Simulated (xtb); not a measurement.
xtb input:

```bash
xtb mol.xyz --gfn 2 --ohess tight --chrg 0 --uhf 2
```
mol.xyz:
```
5

C      0.23788221    -0.03848496     0.02013761
H      0.86412856     0.62028873     0.60309442
H      0.86810348    -0.59714478    -0.67478049
Li    -0.95785995     1.16999805    -1.14011331
Li    -0.91645143    -1.16938007     1.17966928
```

Question: What final total energy does it print?

Answer: -3.53380 Eh (GFN2-xTB).
